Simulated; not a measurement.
Reactions of FH$_{3}$NO$_{2}$Ta, SMILES `[NH]=[Ta]([OH])([OH])[F]`.

Computed with an electronic-structure code on PBE0-D4/def2-TZVP structures; ΔE is electronic, products minus reactants. CCSD(T)/CBS is the MP2 limit (def2-TZVPP, def2-QZVPP) plus CCSD(T) − MP2 in def2-TZVPP, frozen cores. This one scheme is used for every species. Functionals use def2-TZVPP. B3LYP here is the variant with VWN-RPA as its local correlation; programs differ in this. Elements past krypton have def2 core potentials. For Ta outer-core shells are correlated without core-valence functions, which leaves a few kJ/mol of doubt a bond. One conformer a species, not always the lowest.

| reaction | PBE-D4 (kJ/mol) | B3LYP-D4 (kJ/mol) | CCSD(T)/def2-SVP (kJ/mol) |
| --- | --- | --- | --- |
| `[NH]=[Ta]([OH])([OH])[F]` + HCl → `[NH]=[Ta]([OH])([OH])[Cl]` + H–F | 9 | 11 | 17 |
| `[NH]=[Ta]([OH])([OH])[F]` + H–F → `[NH]=[Ta]([OH])([F])[F]` + H₂O | -35 | -34 | -33 |
| `[NH]=[Ta]([OH])([OH])[F]` + NH₃ → `[NH]=[Ta]([NH2])([OH])[OH]` + H–F | 92 | 93 | 94 |
| `[NH]=[Ta]([OH])([OH])[F]` + CH₄ → `[CH3][Ta](=[NH])([OH])[OH]` + H–F | 189 | 196 | 201 |
| `[NH]=[Ta]([OH])([OH])[F]` + NH₃ → `[NH]=[Ta]([NH2])([OH])[F]` + H₂O | 49 | 50 | 51 |
| `[NH]=[Ta]([OH])([OH])[F]` + H₂O → `[NH]=[Ta]([OH])([OH])[OH]` + H–F | 71 | 70 | 74 |

(1) Give the CCSD(T)/CBS values in the same order. (An estimate is asked.)

Largest T1 diagnostic: 0.019, for `[NH]=[Ta]([OH])([OH])[F]`.

Results:

(1) The program gave: 0, -28, 81, 178, 44, 65 kJ/mol.

Wall times of runs on species here (2 to 11 atoms): PBE-D4/def2-TZVPP single point (12 runs), 0.2 to 4.1 s each; B3LYP-D4/def2-TZVPP single point (12 runs), 0.25 to 7 s each; PBE0-D4/def2-TZVP relaxation (12 runs), 0.65 to 37 s each; CCSD(T)/def2-TZVPP single point (12 runs), 0.25 s to 6.9 min each. They ran on 2 to 4 threads of various AMD EPYC, Arm Neoverse and Intel Xeon processors (where recorded). Some hosts were shared, so the times are rough. The program was a development build.
